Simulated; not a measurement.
Correlation energies from several functionals, in hartree. Species: Ra [Rn] 7s2; Au [Xe] 4f14 5d10 6s1. Calculated with a radial shooting solver on a logarithmic mesh with Libxc functionals: non-relativistic Kohn-Sham, LDA (Slater exchange, Perdew-Wang correlation), spin-polarised, spherical densities, point nucleus. Every spin shell is full or empty, so the densities are truly spherical. Functionals are evaluated on that one density, not self-consistently.

| functional | Ra | Au |
|---|---|---|
| PW92 | -9.1831 | -8.2047 |
| VWN5 | -9.2191 | -8.2383 |
| PZ | -9.1943 | -8.2107 |
| Wigner | -4.7338 | -4.2599 |
| Chachiyo | -9.0857 | -8.1137 |
| PBE | -5.4260 | -4.8321 |
| PBEsol | -6.0712 | -5.4093 |
| P86 | -6.1078 | -5.4282 |
| PW91 | -5.8186 | -5.1821 |
| OP (B88) | -4.6612 | -4.1986 |
| TPSS | -5.4243 | -4.8288 |
| revTPSS | -5.4724 | -4.8703 |
| SCAN | -5.4710 | -4.8760 |
| B95 | -6.7585 | -5.9813 |
| Tao-Mo | -5.3074 | -4.7234 |

Time and hardware: of two timed runs behind this, the shorter needed 0.24 s of wall time and the longer 0.26 s, on one thread (processor not recorded).
